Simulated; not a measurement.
Trend from Cr4+ to Sg4+: ionisation energy by Delta-SCF between NIST ground configurations, and size. Method: Dirac Kohn-Sham, PBEsol, spin-unpolarised, spherical densities, finite nucleus; open shells fill j = l - 1/2 first; Fermi nuclear charge, rms radius of each element as measured or else 0.836 A^(1/3) + 0.57 fm; computed with a radial shooting solver on a logarithmic mesh with Libxc functionals.

species,configuration,configuration of the ion,IE (eV),NIST (eV),kind,-e(HOMO) (eV),outermost,<r> outermost (bohr)
Cr4+,[Ar] 3d2,[Ar] 3d1,68.404,69.46,semi-emp.,58.012 (3d3/2),3d3/2,1.02
Mo4+,[Kr] 4d2,[Kr] 4d1,53.601,54.42,semi-emp.,46.413 (4d3/2),4d3/2,1.51
W4+,[Xe] 4f14 5d2,[Xe] 4f14 5d1,50.644,51.6,semi-emp.,43.975 (5d3/2),5d3/2,1.64
Sg4+,[Rn] 5f14 6d2,[Rn] 5f14 6d1,47.077,47.2,semi-emp.,41.106 (6d3/2),6d3/2,1.84

Reference values: NIST Atomic Spectra Database (exp. = measured, semi-emp. = semi-empirical, theory = theoretical value adopted there). Spin polarisation and multiplet splitting are left out, so open shells lie too high by an amount that depends on their filling.

Beside tabulated values, note that spin-unpolarised runs miss the spin-polarisation part of the exchange energy of open shells.

Cost: 8 timed runs behind this needed 0.07 to 0.24 s of wall time each (median 0.14 s), on one thread (processor not recorded).
